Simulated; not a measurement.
Isolated molecules relaxed with PBE0-D4/def2-TZVP; ΔE leaves out vibrations. CCSD(T)/CBS adds triple-zeta CCSD(T) − MP2 to the extrapolated MP2 energy (def2 sets, frozen cores). This one scheme is used for every species, atoms too. DFT in def2-TZVPP. B3LYP here is the variant with VWN-RPA as its local correlation; programs differ in this. HSE06 is defined as in plane-wave codes. No spin–orbit coupling; open shells (•) take unrestricted orbitals. Spin–orbit coupling would lower the free atoms: a little for Cl. For Br outer-core shells are correlated without core-valence functions, so the limit isn't a true one: a few kJ/mol of doubt a bond, and 10 to 20 or more in all where bonds break to atoms. Scalar relativity is left out up to krypton.

Reaction (homolysis of the B–Cl bond): `CB(Cl)Br` → `C[B]Br`• + Cl•

`CB(Cl)Br`:

Cartesian coordinates in Å:
```
C 0.648 0.356 0.209
B -0.636 -0.355 -0.290
Cl -0.911 -0.710 -1.976
Br -1.989 -0.884 0.963
H 1.329 0.630 -0.597
H 0.382 1.255 0.776
H 1.177 -0.293 0.916
```

`C[B]Br`•:

Z-matrix (Å, degrees):
```
C
B 1 1.542
H 1 1.094 2 113.4
H 1 1.099 2 106.3 3 -117.5
H 1 1.092 2 112.9 3 125.9
Br 2 1.890 1 126.3 3 29.9
```

```csv
level,ΔE (kcal/mol),difference from CCSD(T)/CBS
revPBE-D4,120.0,-3.5
BLYP-D4,118.2,-5.3
B3LYP-D4,118.9,-4.6
CAM-B3LYP-D4,119.7,-3.8
ωB97X-V,123.5,0.0
ωB97M-V,125.6,2.1
B2PLYP,119.5,-4.0
PBE-QIDH,123.0,-0.5
r2SCAN,119.8,-3.7
HSE06,120.7,-2.8
CAM-B3LYP,118.3,-5.2
RPA@PBE/def2-TZVPP,111.5,-12.0
SCS-MP2/def2-TZVPP,122.9,-0.6
SCS-MP2/def2-QZVPP,124.9,1.4
HF/CBS(def2),90.9,-32.6
CCSD/CBS(def2),120.6,-2.9
CCSD(T)/CBS,123.5,0
```

Largest T1 diagnostic among the species: 0.012.

In def2-TZVPP, CCSD(T) changes the Hartree–Fock value by +29.2 kcal/mol (the triples alone add +2.9 kcal/mol) and MP2 changes it by +35.2 kcal/mol; breaking electron pairs costs correlation energy, which Hartree–Fock lacks. From r2SCAN to r2SCAN0 (25 % exact exchange), in def2-TZVPP and without D4, ΔE moves by −1.7 kcal/mol: exact exchange takes away binding that semilocal exchange gives to molecules.

CCSD(T)/CBS has its own doubt, a few kJ/mol and more with outer-core shells, so smaller differences from it don't rank the levels.

Wall times of runs on species here (6 to 7 atoms): revPBE-D4/def2-TZVPP single point (2 runs), 2.6 to 3.1 s each on 2 threads; PBE0-D4/def2-TZVPP single point (2 runs), 2.9 to 4.9 s each on 2 threads; CAM-B3LYP-D4/def2-TZVPP single point (2 runs), 4.6 to 7 s each on 2 threads; CCSD(T)/def2-QZVPP single point, 14 s on one NVIDIA H100 GPU, with 2 threads; MP2/def2-QZVPP single point, 17 s on 2 threads; PBE0-D4/def2-TZVP vibrational analysis (2 runs), 68 s to 3.1 min each on 2 threads. The processor wasn't recorded. Some GPUs were shared, so the times are rough. The program was a development build.
